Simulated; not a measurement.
All-electron atom: Cm III in [Rn] 5f8. Calculated with a radial shooting solver on a logarithmic mesh with Libxc functionals: scalar-relativistic Kohn-Sham, r2SCAN, spin-unpolarised, spherical densities, finite nucleus; meta-GGA in the generalised Kohn-Sham scheme; Fermi nuclear charge, rms radius 5.8153 fm.

Normalised radial functions P(r) = r R(r), r in bohr:

r	4f	5p	5f
0.000524	0.0000	0.0023	0.0000
0.0006051	0.0000	0.0029	0.0000
0.0007045	0.0000	0.0037	0.0000
0.0008136	0.0000	0.0047	0.0000
0.0009396	0.0000	0.0059	0.0000
0.001094	0.0000	0.0075	0.0000
0.001263	0.0000	0.0094	0.0000
0.001459	0.0000	0.0118	0.0000
0.001698	0.0000	0.0150	0.0000
0.001961	0.0000	0.0188	0.0000
0.002265	0.0000	0.0235	0.0000
0.002637	0.0000	0.0297	0.0000
0.003046	0.0000	0.0371	0.0000
0.003517	0.0000	0.0462	0.0000
0.004095	0.0000	0.0580	0.0000
0.004729	0.0000	0.0718	0.0000
0.005461	0.0001	0.0886	0.0000
0.006358	0.0001	0.1099	0.0000
0.007342	0.0002	0.1340	0.0001
0.00848	0.0003	0.1622	0.0001
0.009872	0.0005	0.1965	0.0002
0.0114	0.0008	0.2331	0.0003
0.01317	0.0013	0.2730	0.0004
0.01533	0.0022	0.3169	0.0008
0.0177	0.0037	0.3576	0.0012
0.02044	0.0061	0.3938	0.0021
0.0238	0.0101	0.4213	0.0034
0.02749	0.0164	0.4304	0.0056
0.03174	0.0262	0.4153	0.0089
0.03695	0.0424	0.3650	0.0144
0.04268	0.0660	0.2782	0.0223
0.04929	0.1011	0.1511	0.0341
0.05738	0.1555	-0.0216	0.0524
0.06627	0.2289	-0.2072	0.0768
0.07653	0.3292	-0.3886	0.1101
0.08909	0.4700	-0.5363	0.1562
0.1029	0.6390	-0.5931	0.2106
0.1188	0.8411	-0.5337	0.2739
0.1383	1.0815	-0.3290	0.3459
0.1598	1.3182	-0.0201	0.4110
0.1845	1.5398	0.3407	0.4619
0.2148	1.7257	0.6752	0.4855
0.2481	1.8249	0.8399	0.4647
0.2865	1.8253	0.7771	0.3902
0.3335	1.7095	0.4447	0.2484
0.3852	1.5025	-0.0605	0.0600
0.4448	1.2303	-0.6280	-0.1657
0.5178	0.9161	-1.1360	-0.4173
0.598	0.6363	-1.4109	-0.6369
0.6907	0.4033	-1.4388	-0.8095
0.8041	0.2225	-1.2410	-0.9197
0.9286	0.1125	-0.9355	-0.9512
1.072	0.0501	-0.6172	-0.9196
1.248	0.0183	-0.3443	-0.8348
1.442	0.0060	-0.1720	-0.7248
1.665	0.0016	-0.0742	-0.6027
1.939	0.0003	-0.0257	-0.4743
2.239	0.0001	-0.0078	-0.3623
2.586	0.0000	-0.0019	-0.2650
3.01	0.0000	-0.0003	-0.1808
3.476	0.0000	0.0000	-0.1189
4.015	0.0000	0.0000	-0.0731
4.674	0.0000	0.0000	-0.0401
5.397	0.0000	0.0000	-0.0206

4f: eigenvalue -482.33 eV, 0 radial nodes, <r> = 0.328 bohr, 90 % of the charge inside 0.505 bohr. 5p: eigenvalue -260.63 eV, 3 radial nodes at r = 0.0564, 0.161, 0.379 bohr, <r> = 0.694 bohr, 90 % of the charge inside 0.986 bohr. 5f: eigenvalue -16.573 eV, 1 radial node at r = 0.401 bohr, <r> = 1.27 bohr, 90 % of the charge inside 2.06 bohr.

The run behind this took 0.13 s of wall time on one thread (processor not recorded).
